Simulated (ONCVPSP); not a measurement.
## Pseudopotential generation for Cu (Z = 29): ONCV, LDA (Perdew-Zunger), scalar-relativistic.

Input for ONCVPSP 4.0.1:

```
# ATOM AND REFERENCE CONFIGURATION
# atsym  z   nc   nv     iexc    psfile
  Cu 29.00    5    2        3      upf
#
#   n    l    f
    1    0    2.00
    2    0    2.00
    2    1    6.00
    3    0    2.00
    3    1    6.00
    3    2   10.00
    4    0    1.00
#
# PSEUDOPOTENTIAL AND OPTIMIZATION
# lmax
    2
#
#   l,   rc,      ep,       ncon, nbas, qcut
    0    1.65    0.00    5    9    3.30
    1    1.75    0.35    4    9    4.30
    2    1.40    0.00    5    9   12.60
#
# LOCAL POTENTIAL
# lloc, lpopt,  rc(5),   dvloc0
    4    5    1.00    0.00
#
# VANDERBILT-KLEINMAN-BYLANDER PROJECTORs
# l, nproj, debl
    0    3    1.30
    1    2    3.00
    2    2    1.30
#
# MODEL CORE CHARGE
# icmod, fcfact, rcfact
    0    0.00    0.00
#
# LOG DERIVATIVE ANALYSIS
# epsh1, epsh2, depsh
   -2.00    5.00    0.02
#
# OUTPUT GRID
# rlmax, drl
    6.00    0.01
#
# TEST CONFIGURATIONS
# ncnf
    4
# nvcnf
#   n    l    f
    2
    3    2   10.00
    4    0    0.00
#
    2
    3    2    9.00
    4    0    0.00
#
    2
    3    2    8.00
    4    0    0.00
#
    3
    3    2   10.00
    4    0    0.00
    4    1    1.00
#
```

Command:

```bash
oncvpsp.x < Cu.dat > Cu.out
```

The program printed (shortened: citation, most of the input echo, consistency checks and plot data are left out):

```
ONCVPSP  (Optimized Norm-Conservinng Vanderbilt PSeudopotential)
scalar-relativistic version 4.0.1

#   n    l    f        energy (Ha)
    1    0    2.00    -3.2462087E+02
    2    0    2.00    -3.8969240E+01
    2    1    6.00    -3.3678590E+01
    3    0    2.00    -4.1949748E+00
    3    1    6.00    -2.6471411E+00
    3    2   10.00    -1.9568364E-01
    4    0    1.00    -1.7878774E-01

Reference configufation results
  iterations    39
  all-electron total energy (Ha)   -1.65225929D+03

Begin loop to  construct optimized pseudo wave functions
and semi-local pseudopoentials for all angular momenta

   Wellstate for l =  0  n =  5
     eigenvalue =   1.1212
     asymptotic potential =   1.6212
     half-point radius =  3.4921

   Wellstate for l =  0  n =  6
     eigenvalue =   2.4212
     asymptotic potential =   2.9212
     half-point radius =  3.7743

Calculating optimized projector #   1

 for l=   0

    Fraction of norm inside rc  0.119363
    Optimizing pswf for qcut=   3.31 a_B^-1,  ecut=   5.48 Ha

optimize: ERROR ps0norm > uunorm, code will stop
```

The run stopped because the continuity conditions at rc already need more norm inside rc than the all-electron wave has, so norm conservation cannot be met.

The run took about 0.5 s on one core of a shared server CPU.
